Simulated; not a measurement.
Ideal-gas functions of `[Cl][GeH][Cl]` radical at 298.15 K and 1 bar, from a frequency run at PBE0-D4/def2-TZVP.

Molar mass 144.52 g/mol, point group Cs (symmetry number 1), electronic degeneracy 2, moments of inertia 60.99, 216.688, 274.213 u Å². Harmonic wavenumbers (cm⁻¹, unscaled): 141, 412, 428, 581, 644, 2026.

Use S(trans) = R[1.5 ln M + 2.5 ln T − 1.1517]; rotational temperatures θ = 24.2544 K / I; S(rot) = R[ln(√π/σ · √(T³/θAθBθC)) + 1.5]; for each mode x = 1.438777 ν̃/T, S = R[x/(eˣ − 1) − ln(1 − e⁻ˣ)] and H = RT x/(eˣ − 1); 1 cm⁻¹ = 0.0119627 kJ/mol; R = 8.31446 J/(mol·K).

Q: By hand: the entropy, in J/(mol·K).

A: Translation 170.9. Rotation: θ = 0.3977, 0.1119, 0.0885 K, giving 111.3. Vibration, mode by mode: 11.67, 3.85, 3.62, 2.02, 1.59, 0.01, in all 22.8. Electronic 5.8. Sum 310.8 J/(mol·K).

Q: By hand: H − E and G − E in kJ/mol, counted from the electronic energy.

A: Zero-point energy ½ × 4232 × 0.0119627 = 25.3; thermal vibration 4.1; translation, rotation and pV give 4 RT = 9.9. H − E = 39.3 kJ/mol, and G − E = 39.3 − 298.15 × 310.8/1000 = -53.4 kJ/mol.

Vibration gives 7 % of the entropy, 11.7 J/(mol·K) of it from the mode under 150 cm⁻¹: soft modes count most, and the harmonic formula is weakest for them.

Wall times of runs on this molecule (4 atoms): PBE0-D4/def2-TZVP relaxation, 18 s; PBE0-D4/def2-TZVP vibrational analysis, 71 s. They ran on 2 threads (processor not recorded). The program was a development build.
